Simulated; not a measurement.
A set of 12 reactions (ligand exchange), with CCSD(T)/CBS values in kJ/mol:

```csv
reaction,ΔE
`OC[Si](O)(O)O` + `BO` → `BO[Si](O)(O)O` + CH₃OH,-117.8
`[OH][Ga]([Br])[O][SiH3]` + HBr → `[SiH3][O][Ga]([Br])[Br]` + H₂O,-69.5
`[NH2][GaH][OH]` + H–F → `[OH][GaH][F]` + NH₃,-41.3
`[SiH3]O[Si]O[SiH3]` + H–F → `F[Si]O[SiH3]` + `O[SiH3]`,-25.1
`C[O][Ga]([NH2])[F]` + H–F → `[NH2][Ga]([F])[F]` + CH₃OH,-22.7
`O[SiH2]S[SiH2]F` + NH₃ → `N[SiH2]S[SiH2]F` + H₂O,38.9
`BNC=C=C` + `COCN` → `BNCOC` + `C=C=CN`,9.6
`[SiH3]N[SiH3]` + `CO[Si](O)(O)O` → `CO[Si](O)(O)O[SiH3]` + `N[SiH3]`,-56.3
`C[N](C)[Sn]([F])([F])[F]` + HBr → `[F][Sn]([F])([F])[Br]` + `CNC`,-79.3
`[SiH3][GeH2][SH]` + H₂S → `[SH][GeH2][SH]` + SiH₄,-30.5
`[NH2][Ga]([NH2])[SH]` + HBr → `[NH2][Ga]([NH2])[Br]` + H₂S,-46.1
`C=[N][Al]([OH])[SiH3]` + NH₃ → `C=[N][Al]([NH2])[OH]` + SiH₄,-68.9
```

Gas-phase electronic energies from the program, PBE0-D4/def2-TZVP geometries. CCSD(T)/CBS is the MP2 limit (def2-TZVPP, def2-QZVPP) plus CCSD(T) − MP2 in def2-TZVPP, frozen cores. This one scheme is used for every species. DFT in def2-TZVPP. B3LYP here is the variant with VWN-RPA as its local correlation; programs differ in this. def2 core potentials past Kr. For Br, Ga, Ge, Sn outer-core shells are correlated without core-valence functions, which leaves a few kJ/mol of doubt a bond. Scalar relativity is left out up to krypton. One conformer a species, not always the lowest.

**Question.** Give the mean, mean absolute and largest difference (level minus CCSD(T)/CBS, kJ/mol) for: r2SCAN-D4, PBE0-D4, B3LYP-D4, ωB97X-V, ωB97M-V, B2PLYP, B3LYP, HF/def2-TZVPP, MP2/def2-TZVPP, SCS-MP2/def2-TZVPP, MP2/def2-QZVPP, SCS-MP2/def2-QZVPP, MP2/CBS(def2), CCSD/CBS(def2). (An estimate is asked.)

**Answer.** Computed: 
```json
{"level": "r2SCAN-D4", "mean": "-2.2", "mean absolute": "4.4", "largest": "-14.4"}
{"level": "PBE0-D4", "mean": "0.0", "mean absolute": "5.2", "largest": "15.1"}
{"level": "B3LYP-D4", "mean": "-2.3", "mean absolute": "3.4", "largest": "-12.2"}
{"level": "ωB97X-V", "mean": "-2.4", "mean absolute": "4.7", "largest": "-12.7"}
{"level": "ωB97M-V", "mean": "-3.0", "mean absolute": "4.6", "largest": "-10.8"}
{"level": "B2PLYP", "mean": "-3.5", "mean absolute": "5.2", "largest": "-13.5"}
{"level": "B3LYP", "mean": "-4.4", "mean absolute": "6.5", "largest": "-16.8"}
{"level": "HF/def2-TZVPP", "mean": "-12.7", "mean absolute": "14.3", "largest": "-25.4"}
{"level": "MP2/def2-TZVPP", "mean": "-1.0", "mean absolute": "2.9", "largest": "-7.9"}
{"level": "SCS-MP2/def2-TZVPP", "mean": "-2.6", "mean absolute": "4.8", "largest": "-10.1"}
{"level": "MP2/def2-QZVPP", "mean": "-1.2", "mean absolute": "2.0", "largest": "-8.7"}
{"level": "SCS-MP2/def2-QZVPP", "mean": "-2.9", "mean absolute": "4.0", "largest": "-11.0"}
{"level": "MP2/CBS(def2)", "mean": "-1.0", "mean absolute": "2.3", "largest": "-8.4"}
{"level": "CCSD/CBS(def2)", "mean": "-1.6", "mean absolute": "1.8", "largest": "-3.6"}
```

The largest T1 diagnostic in the set is 0.015, for `[OH][GaH][F]` (customary mark 0.02).

CCSD(T)/CBS is a level of theory with its own doubt, and the functionals carry their triple-zeta basis error, so these figures describe this set and don't rank the functionals.

Wall times of runs on species here (2 to 15 atoms): PBE0-D4/def2-TZVPP single point (38 runs), 0.15 to 12 s each on 2 to 4 threads, plus one NVIDIA H100 GPU for 2 of the runs; r2SCAN-D4/def2-TZVPP single point (38 runs), 0.45 to 14 s each on 2 to 4 threads, plus one NVIDIA H100 GPU for 2 of the runs; wB97X-V/def2-TZVPP single point (38 runs), 0.4 to 25 s each on 2 to 4 threads, plus one NVIDIA H100 GPU for 2 of the runs; CCSD(T)/def2-QZVPP single point (11 runs), 0.75 to 87 s each on 2 to 4 threads, plus one NVIDIA H100 GPU for 2 of the runs; PBE0-D4/def2-TZVP relaxation (38 runs), 0.6 s to 2.6 min each on 2 to 4 threads, plus one NVIDIA H100 GPU for 5 of the runs; PBE0-D4/def2-TZVP vibrational analysis (30 runs), 0.8 s to 3.3 min each on 2 to 4 threads, plus one NVIDIA H100 GPU for 3 of the runs. They ran on various AMD EPYC, Arm Neoverse and Intel Xeon processors (where recorded). Some hosts and some GPUs were shared, and the program was a development build.
